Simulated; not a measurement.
Consider the formal exchange of groups at the Sn–C bond: `C[CH](F)[SnH2][F]` + `C#CN` → `C#[C][SnH2][F]` + `CC(N)F`.

Gas-phase electronic energies from the program, PBE0-D4/def2-TZVP geometries. CCSD(T)/CBS is the MP2 limit (def2-TZVPP, def2-QZVPP) plus CCSD(T) − MP2 in def2-TZVPP, frozen cores. This one scheme is used for every species. DFT in def2-TZVPP. B3LYP here is the variant with VWN-RPA as its local correlation; programs differ in this. Elements past krypton have def2 core potentials. For Sn outer-core shells are correlated without core-valence functions, which leaves a few kJ/mol of doubt a bond. One conformer a species, not always the lowest.

(1) Is it downhill or uphill in electronic energy at CCSD(T)/CBS, and by how much? (Best estimate.)

(2) What do these levels give: r2SCAN-D4, PBE0-D4, ωB97M-V, B2PLYP, PBE0, B3LYP, HF/def2-TZVPP, MP2/def2-TZVPP, HF/def2-QZVPP, SCS-MP2/def2-QZVPP, HF/CBS(def2), CCSD/CBS(def2)? (An estimate is asked.)

Largest T1 diagnostic among the species: 0.014.

Answers

(1) The program gave: Downhill: ΔE = -21.1 kcal/mol.

(2) The program gave: r2SCAN-D4 -17.7, PBE0-D4 -16.7, ωB97M-V -19.6, B2PLYP -20.0, PBE0 -17.0, B3LYP -17.5, HF/def2-TZVPP -24.0, MP2/def2-TZVPP -22.8, HF/def2-QZVPP -24.0, SCS-MP2/def2-QZVPP -22.6, HF/CBS(def2) -24.0, CCSD/CBS(def2) -21.1 kcal/mol.

In def2-TZVPP, CCSD(T) changes the Hartree–Fock value by +1.4 kcal/mol (the triples alone add +0.0 kcal/mol) and MP2 changes it by +1.2 kcal/mol. From PBE to PBE0 (25 % exact exchange), in def2-TZVPP and without D4, ΔE moves by −1.9 kcal/mol.

Wall times of runs on species here (6 to 11 atoms): PBE0-D4/def2-TZVPP single point (4 runs), 0.6 to 4.6 s each on 2 to 4 threads; wB97M-V/def2-TZVPP single point (4 runs), 1.9 to 20 s each on 2 to 4 threads; PBE0-D4/def2-TZVP relaxation (4 runs), 4.1 to 50 s each on 2 to 4 threads; CCSD(T)/def2-QZVPP single point, 2.9 min on 2 threads. They ran on Arm Neoverse V1 or Arm Neoverse V2 (where recorded). Some hosts were shared, and the program was a development build.
